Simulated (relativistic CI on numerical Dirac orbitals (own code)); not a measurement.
## Rf⁵⁵⁺: computed level list

Method of calculation: Dirac-Coulomb-Breit CI, separate exchange-only KLI orbitals for each configuration, QED by a radiative potential, unscaled Slater integrals (own radial code, finite nucleus).

Configurations in the expansion (outside the closed core [Ar] 3d10): 4s²4p⁶4d¹⁰4f³, 4s²4p⁶4d⁹4f⁴, 4s²4p⁵4d¹⁰4f⁴, 4s²4p⁶4d¹⁰4f²5s, 4s²4p⁶4d¹⁰4f²5p, 4s²4p⁴4d¹⁰4f⁵, 4s²4p⁶4d¹⁰4f5s², 4s4p⁶4d¹⁰4f⁴, 4s²4p⁶4d⁹4f³5s, 4s²4p⁶4d¹⁰4f5s5p, 4s²4p⁶4d¹⁰4f²5d, 4s²4p⁶4d⁹4f²5s², 4s²4p⁶4d¹⁰4f5p², 4s²4p⁶4d¹⁰4f5s5d, 4s²4p⁶4d⁹4f³5p, 4s²4p⁶4d¹⁰4f²5f, 4p⁶4d¹⁰4f⁵, 4s²4p⁶4d¹⁰4f²5g, 4s²4p⁶4d¹⁰4f5p5d, 4s²4p⁶4d¹⁰4f²6s, 4s²4p⁵4d¹⁰4f³5s, 4s²4p⁵4d¹⁰4f²5s², 4s²4p⁶4d¹⁰4f5d², 4s²4p⁶4d¹⁰4f²6p, 4s²4p⁶4d¹⁰4f²6d, 4s²4p⁶4d¹⁰4f²6g, 4s4p⁶4d¹⁰4f²5s², 4s²4p⁶4d¹⁰4f²7s, 4p⁶4d¹⁰4f⁴5s. Levels of other configurations are missing.

The lowest level is 4s²4p⁶4d¹⁰4f³ ⁴I°9/2, with 57 % of that term; Hund's rules for 4s²4p⁶4d¹⁰4f³ give ⁴I° with J = 9/2, in agreement.

| No. | Configuration | Term | J | E (cm⁻¹) | % | Lifetime (s) |
| --- | --- | --- | --- | --- | --- | --- |
| 1 | 4s²4p⁶4d¹⁰4f³ | ⁴I° | 9/2 | 0 | 57 |  |
| 2 | 4s²4p⁶4d¹⁰4f³ | ²D° | 3/2 | 76086 | 44 |  |
| 3 | 4s²4p⁶4d¹⁰4f³ | ⁴G° | 5/2 | 124838 | 40 | 1.67e-02 |
| 4 | 4s²4p⁶4d¹⁰4f³ | ⁴I° | 11/2 | 219917 | 86 | 3.27e-06 |
| 5 | 4s²4p⁶4d¹⁰4f³ | ²G° | 9/2 | 258449 | 35 | 5.39e-06 |
| 6 | 4s²4p⁶4d¹⁰4f³ | ²K° | 13/2 | 285209 | 57 | 2.70e-04 |
| 7 | 4s²4p⁶4d¹⁰4f³ | ⁴F° | 5/2 | 288232 | 64 | 6.00e-06 |
| 8 | 4s²4p⁶4d¹⁰4f³ | ⁴S° | 3/2 | 291291 | 35 | 6.38e-06 |
| 9 | 4s²4p⁶4d¹⁰4f³ | ²G° | 7/2 | 291322 | 54 | 2.06e-05 |
| 10 | 4s²4p⁶4d¹⁰4f³ | ²L° | 15/2 | 319782 | 49 | 3.21e-03 |
| 11 | 4s²4p⁶4d¹⁰4f³ | ⁴G° | 7/2 | 326826 | 58 | 4.90e-06 |
| 12 | 4s²4p⁶4d¹⁰4f³ | ⁴D° | 5/2 | 348782 | 38 | 5.09e-06 |
| 13 | 4s²4p⁶4d¹⁰4f³ | ⁴D° | 1/2 | 348872 | 64 | 6.99e-06 |
| 14 | 4s²4p⁶4d¹⁰4f³ | ⁴D° | 3/2 | 349886 | 42 | 1.42e-05 |
| 15 | 4s²4p⁶4d¹⁰4f³ | ²I° | 11/2 | 350896 | 44 | 9.05e-05 |
| 16 | 4s²4p⁶4d¹⁰4f³ | ²H° | 9/2 | 379396 | 38 | 1.25e-04 |
| 17 | 4s²4p⁶4d¹⁰4f³ | ⁴I° | 13/2 | 469933 | 69 | 2.05e-06 |
| 18 | 4s²4p⁶4d¹⁰4f³ | ⁴D° | 7/2 | 492105 | 41 | 1.42e-05 |
| 19 | 4s²4p⁶4d¹⁰4f³ | ²H° | 9/2 | 509415 | 41 | 2.46e-06 |
| 20 | 4s²4p⁶4d¹⁰4f³ | ⁴I° | 15/2 | 518503 | 49 | 4.54e-06 |
| 21 | 4s²4p⁶4d¹⁰4f³ | ²H° | 11/2 | 520633 | 66 | 4.32e-06 |
| 22 | 4s²4p⁶4d¹⁰4f³ | ⁴F° | 7/2 | 524117 | 45 | 2.90e-06 |
| 23 | 4s²4p⁶4d¹⁰4f³ | ⁴S° | 3/2 | 534462 | 40 | 2.66e-06 |
| 24 | 4s²4p⁶4d¹⁰4f³ | ²D° | 5/2 | 556871 | 67 | 4.21e-06 |
| 25 | 4s²4p⁶4d¹⁰4f³ | ⁴G° | 9/2 | 559271 | 48 | 2.87e-06 |
| 26 | 4s²4p⁶4d¹⁰4f³ | ²I° | 11/2 | 576614 | 38 | 5.02e-06 |
| 27 | 4s²4p⁶4d¹⁰4f³ | ²P° | 1/2 | 576857 | 64 | 4.31e-06 |
| 28 | 4s²4p⁶4d¹⁰4f³ | ²I° | 13/2 | 581957 | 85 | 7.44e-06 |
| 29 | 4s²4p⁶4d¹⁰4f³ | ²L° | 17/2 | 590339 | 100 | 8.13e-06 |
| 30 | 4s²4p⁶4d¹⁰4f³ | ²D° | 3/2 | 599051 | 46 | 2.33e-06 |
| 31 | 4s²4p⁶4d¹⁰4f³ | ²F° | 5/2 | 612260 | 48 | 1.90e-06 |
| 32 | 4s²4p⁶4d¹⁰4f³ | ⁴D° | 7/2 | 634365 | 34 | 3.82e-06 |
| 33 | 4s²4p⁶4d¹⁰4f³ | ²G° | 9/2 | 657297 | 73 | 6.04e-06 |
| 34 | 4s²4p⁶4d¹⁰4f³ | ²F° | 7/2 | 683458 | 48 | 5.63e-06 |
| 35 | 4s²4p⁶4d¹⁰4f³ | ²K° | 15/2 | 737665 | 49 | 2.03e-06 |
| 36 | 4s²4p⁶4d¹⁰4f³ | ²F° | 5/2 | 766056 | 54 | 3.22e-06 |
| 37 | 4s²4p⁶4d¹⁰4f³ | ²G° | 9/2 | 772620 | 50 | 1.97e-06 |
| 38 | 4s²4p⁶4d¹⁰4f³ | ²H° | 11/2 | 799307 | 51 | 1.93e-06 |
| 39 | 4s²4p⁶4d¹⁰4f³ | ²D° | 3/2 | 803304 | 44 | 1.88e-06 |
| 40 | 4s²4p⁶4d¹⁰4f³ | ²F° | 5/2 | 896825 | 58 | 1.94e-06 |
| 41 | 4s²4p⁶4d¹⁰4f³ | ²F° | 7/2 | 930543 | 62 | 1.40e-06 |
| 42 | 4d⁹4f⁴(3H) | ⁴H | 9/2 | 2903863 | 21 | 1.83e-10 |
| 43 | 4d⁹4f⁴(3H) | ⁴H | 7/2 | 2924020 | 21 | 2.68e-10 |
| 44 | 4d⁹4f⁴(3H) | ⁴I | 11/2 | 2946269 | 20 | 4.35e-10 |
| 45 | 4d⁹4f⁴(3H) | ⁴G | 5/2 | 2951620 | 23 | 2.21e-10 |

Energies count from the lowest computed level; ° marks odd parity; lifetimes are radiative, by E1, M1, E2, M2, E3 decay to levels of this space only; some are left blank where a channel outside the calculation adds to the decay or the decay crosses a small, uncertain gap. Percentages are summed over parent terms; the parents shown are those of the largest component, closed shells are left out there.

The mean weight of the leading LS term, summed over parents, in these 45 levels is 50 %, and that of the leading jj configuration (from the same eigenvectors) 95 %, so jj coupling describes them better and the LS labels are nominal.

At this charge energies of transitions that change n are usually good to better than 1 %, and those within a shell (Δn = 0) to a few per cent.

LS names give the leading component of a level, which can be under half, so a name can repeat, a term be missing and a line seem to break the LS rules.

Run time: the calculation behind this took 17 s of wall time on one thread (processor not recorded).
